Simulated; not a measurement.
Cf4+, configuration [Hg] 5f8 6p5.5 7p0.5 (fractional occupations, a model configuration).

Calculated with a radial shooting solver on a logarithmic mesh with Libxc functionals: scalar-relativistic Kohn-Sham, OLYP, spin-polarised, spherical densities, point nucleus; open shells are filled with parallel spins first (spin-orbit coupling, left out, can overturn this in heavy ions).

Energy parts (Ry):
part                        energy
total                  -65904.9807
kinetic                 80051.7019
electron-nucleus      -168839.2405
Hartree                 23961.4036
exchange-correlation    -1078.8458

Orbitals (lengths in bohr, moments of r in powers of bohr; r(90%) holds 90 % of the orbital's charge):
orbital  occ.  eigenvalue (Ry)      <r>  r(90%)       <r^4>
1s up       1        -9986.426  0.01236  0.0231   1.379e-07
1s down     1        -9986.423  0.01236  0.0231   1.379e-07
2s up       1        -1917.621  0.05189  0.0814  0.00001828
2s down     1        -1917.617  0.05189  0.0814  0.00001828
2p up       3        -1552.810  0.04936  0.0809  0.00001794
2p down     3        -1552.805  0.04936  0.0809  0.00001794
3s up       1        -496.7508   0.1341   0.197   0.0006434
3s down     1        -496.6828   0.1341   0.197   0.0006433
3p up       3        -397.0813   0.1400   0.210   0.0008119
3p down     3        -397.0090   0.1400   0.210   0.0008117
3d up       5        -319.6943   0.1278   0.198   0.0006322
3d down     5        -319.6364   0.1278   0.198   0.0006320
4s up       1        -133.9073   0.2885   0.412     0.01258
4s down     1        -133.8598   0.2885   0.412     0.01258
4p up       3        -101.4615   0.3139   0.453     0.01815
4p down     3        -101.4196   0.3139   0.453     0.01814
4d up       5        -71.99566   0.3245   0.479     0.02236
4d down     5        -71.94853   0.3244   0.479     0.02232
4f up       7        -41.81097   0.3153   0.485     0.02326
4f down     7        -41.74102   0.3152   0.484     0.02317
5s up       1        -33.48243   0.5885   0.829      0.2089
5s down     1        -33.27185   0.5872   0.827      0.2070
5p up       3        -23.16088   0.6663   0.946      0.3521
5p down     3        -22.89812   0.6645   0.943      0.3484
5d up       5        -13.16442   0.7693    1.12      0.6721
5d down     5        -12.85669   0.7670    1.11      0.6670
5f up       7         -3.98018    1.061    1.64       3.208
5f down     1         -3.66139    1.077    1.69       3.610
6s up       1         -7.72851    1.257    1.77       4.350
6s down     1         -7.42446    1.269    1.79       4.550
6p up       3         -5.10831    1.522    2.16       9.595
6p down   2.5         -4.88091    1.551    2.21       10.49
7p up     0.5         -1.92743    3.381    4.74       220.4
7p down     0         -1.95129    3.363    4.66       209.7

The highest occupied level is 7p up at -26.224 eV. The configuration is held as typed, so some empty levels lie below it. Spin moment in Bohr magnetons: 7. Summed over all electrons, <r^2> = 49.58 bohr^2, which gives a Langevin (diamagnetic) susceptibility term of -39.3 x 10^-6 cm^3/mol.

The run behind this took 0.29 s of wall time on one thread (processor not recorded).
